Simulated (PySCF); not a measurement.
Two structures of CH₄BFO, singlet, reached by relaxing down either side of one saddle point (PBE0-D4/def2-TZVP). Energies are electronic, without zero-point energy. PySCF 2.14 with density fitting (its default auxiliary sets; JK sets also for MP2 and CCSD(T)); basis: def2-TZVPP and def2-QZVPP; cores frozen in the correlated methods. Extrapolation: Hartree–Fock as exp(−7.88 √X), correlation as X^−2.97. First:

```
8
angstrom
B 0.0657 -0.2365 -0.5058
F 1.0718 -0.9285 -1.0637
O -1.0434 -0.0184 -1.2495
H -0.9825 -0.3997 -2.1307
C 0.2000 0.2873 0.9556
H -0.6859 0.8268 1.2890
H 1.0669 0.9492 1.0421
H 0.3834 -0.5450 1.6414
```

Second:

B1  (-0.106, 0.085, 0.046)
F2  (0.533, -1.542, -3.338)
O3  (-0.078, -0.379, -1.066)
H4  (0.299, -1.123, -2.534)
C5  (-0.150, 0.674, 1.450)
H6  (-1.077, 1.231, 1.597)
H7  (0.692, 1.351, 1.605)
H8  (-0.100, -0.120, 2.197)
(Å)

Problem. Which bonds change from the first to the second?

Solution. CH₄BFO ([CH3][B]([OH])[F]) → CH₃BO ([CH3][B][O]) + HF; bonds formed: F2–H4; bonds broken: B1–F2, O3–H4.

Problem. Give the saddle point's structure and its height above each. (An estimate is asked for; the value comes from the calculation.)

Solution. By the calculation: 2.474 eV above the first and 0.956 eV above the second (CCSD(T) at an estimated basis limit (MP2 extrapolated from triple and quadruple zeta, plus CCSD(T) − MP2 in triple zeta)).
```
8
angstrom
B -0.4218 0.0398 -0.3683
F 0.6054 -0.8582 -1.5073
O -1.3582 0.1170 -1.2081
H -0.3974 -0.5558 -1.8489
C 0.2612 0.2738 0.9829
H -0.3924 0.8371 1.6506
H 1.1931 0.8270 0.8473
H 0.5101 -0.6807 1.4520
```

No T1 diagnostic of these runs exceeds 0.016.

Labels in which every atom is bracketed show which atoms are joined, not bond orders.

For scale, one of the runs: CCSD(T)/def2-TZVPP, 180 basis functions, launched by `OMP_NUM_THREADS=4 python run.py`. Time: 4 min of wall clock on 4 CPU threads of an Arm Neoverse V2; the host was shared. Peak host memory: 2 GiB.
